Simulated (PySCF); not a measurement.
Identify the unknown among the candidates.

All candidates are C7H10O.

- Couplings: largest of the computed one-bond spin–spin couplings (means over like bonds): 13C–1H +155.4, 13C–1H +149.1, 13C–1H +142.3, 13C–1H +141.7, 13C–1H +140.9, 13C–1H +140.3, 13C–1H +139.7, 13C–1H +139.0 Hz [B3LYP/pcJ-1, spin–dipole term left out]
- UV, strongest line: among the 10 lowest singlet transitions: S7 at 7.44 eV (167 nm, f = 0.036) [TDDFT B3LYP/def2-SVPD]
- Polarisability: 78.5 au [B3LYP/def2-SVPD]
- UV, first state: lowest singlet excitation: 4.26 eV (291 nm, f = 0.000) [TDDFT B3LYP/def2-SVPD]
- Triplet: lowest triplet excitation (Tamm–Dancoff): 3.75 eV [TDA B3LYP/def2-SVPD]
- Rotational structure: rotational constants A, B, C: 3.461, 2.118, 1.900 GHz [PBE0-D3(BJ)/def2-SVP]
- 13C NMR: chemical shifts (computed TMS as zero) by class: 218.1 (1 C), 51.7 (1 C), 47.0 (1 C), 39.2 (1 C), 37.1 (1 C), 29.7 (1 C), 26.6 (1 C) ppm [GIAO PBE0/pcSseg-1]
- 1H NMR: chemical shifts (computed TMS as zero) by class: 2.28 (1 H), 2.13 (1 H), 1.95 (1 H), 1.71 (1 H), 1.70 (1 H), 1.63 (1 H), 1.44 (1 H), 1.38 (1 H), 1.31 (1 H), 1.29 (1 H) ppm [GIAO PBE0/pcSseg-1]
- Dipole: 3.44 D [B3LYP/def2-SVPD]

The electronic properties come from PySCF, for the isolated species, density fitting. Levels stand in brackets. Geometry: PBE0-D3(BJ)/def2-SVP; no solvent, vibrations or thermal averaging. NMR values are class means; diastereotopic atoms form classes of their own.

Question: Which candidate is it?
A. `O=C1[C@H]2CC[C@@H]1CC2`
B. `COC1=CCCC=C1`
C. `O=C1C[C@@H]2CC[C@H]1C2`

Answer: C. It is `O=C1C[C@@H]2CC[C@H]1C2`. Numbering: `[O:1]=[C:2]1[CH2:3][C@@H:4]2[CH2:5][CH2:6][C@H:7]1[CH2:8]2`. Its formula, C7H10O, gives 3 degrees of unsaturation: 2 rings and 1 π bond in the structure found. 7 carbons fall into 7 classes; from least to most shielded: ketone carbonyl carbon [C2] (218.1 ppm), sp3 carbon at a ring junction [C7] (51.7 ppm), sp3 carbon next to a carbonyl [C3] (47.0 ppm), ring CH2 carbon [C8] (39.2 ppm), sp3 carbon at a ring junction [C4] (37.1 ppm), ring CH2 carbon [C5] (29.7 ppm), ring CH2 carbon [C6] (26.6 ppm). Hydrogen classes from least to most shielded: 1 H on an sp3 carbon at a ring junction, C4 (2.28 ppm), 1 H on an sp3 carbon at a ring junction, C7 (2.13 ppm), 1 H on an sp3 carbon next to a carbonyl, C3 (1.95 ppm), 1 H on a ring CH2 carbon, C6 (1.71 ppm), 1 H on a ring CH2 carbon, C5 (1.70 ppm), 1 H on an sp3 carbon next to a carbonyl, C3 (1.63 ppm), 1 H on a ring CH2 carbon, C8 (1.44 ppm), 1 H on a ring CH2 carbon, C6 (1.38 ppm), 1 H on a ring CH2 carbon, C8 (1.31 ppm), 1 H on a ring CH2 carbon, C5 (1.29 ppm). The couplings run between: +155.4 Hz, sp3 carbon at a ring junction [C7] and its hydrogen; +149.1 Hz, sp3 carbon at a ring junction [C4] and its hydrogen; +142.3 Hz, ring CH2 carbon [C8] and its hydrogen; +141.7 Hz, sp3 carbon next to a carbonyl [C3] and its hydrogen; +140.9 Hz, ring CH2 carbon [C6] and its hydrogen; +140.3 Hz, ring CH2 carbon [C6] and its hydrogen; +139.7 Hz, ring CH2 carbon [C8] and its hydrogen; +139.0 Hz, ring CH2 carbon [C5] and its hydrogen. S1 is mainly HOMO→LUMO (weight 0.98); the largest Löwdin shares of the orbital it empties are 0.54 on the ketone oxygen, 0.13 on the ketone carbonyl carbon, 0.12 on an sp3 carbon at a ring junction and 0.11 on the sp3 carbon next to a carbonyl, of the orbital it fills 0.37 on the ketone carbonyl carbon, 0.30 on the ketone oxygen, 0.08 on the sp3 carbon next to a carbonyl and 0.05 on a ring CH2 carbon. The optimised geometry has point group C1 and is an asymmetric top.

The others, at the same levels:
- `COC1=CCCC=C1` fails: its computed lowest singlet excitation is 4.47 eV (277 nm, f = 0.068) (against 4.26 eV), static isotropic polarisability is 87.9 au (against 78.5 au) and rotational constant A is 4.522 GHz (against 3.461 GHz).
- `O=C1[C@H]2CC[C@@H]1CC2` fails: it has 3 carbon classes against 7; its computed 13C shifts are 217.2 (1 C), 39.3 (2 C), 26.5 (4 C) ppm, 1H shifts are 1.80 (4 H), 1.38 (2 H), 1.30 (4 H) ppm and rotational constant A is 2.792 GHz (against 3.461 GHz).

Each candidate is one conformer, not necessarily the lowest. Dipoles, sizes and rotational constants follow the conformer. The torsions of the flexible species, by atom-mapped SMILES:
- `[CH3:1][O:2][C:3]1=[CH:4][CH2:5][CH2:6][CH:7]=[CH:8]1`: C1–O2–C3–C4 -1°

The conformers of `O=C1C[C@@H]2CC[C@H]1C2` and `O=C1[C@H]2CC[C@@H]1CC2` aren't listed.

Wall times with 18 atoms in the input: PBE0/pcSseg-1 NMR shielding (2 runs), 24 to 25 s each; PBE0-D3(BJ)/def2-SVP geometry optimisation (3 runs), 26 to 71 s each; TDDFT B3LYP/def2-SVPD (2 runs), 54 to 71 s each; B3LYP/pcJ-1 indirect spin-spin coupling, 63 s. They ran on one thread of Arm Neoverse V2 (where recorded). This isn't a like-for-like benchmark. Some hosts were shared with other jobs.
